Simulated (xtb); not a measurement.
xtb input:

```bash
xtb mol.xyz --gfn 1 --sp --chrg 0 --uhf 1
```
mol.xyz:
```
4

N      0.67821943     0.21322225     0.19325834
C     -0.46105180    -0.14494793    -0.13137652
H     -0.64365366    -1.11460559    -0.61374944
H     -1.33757157     0.49173741     0.04920014
```

### Question
What final total energy does it print?

### Answer
-6.26455 Eh (GFN1-xTB).
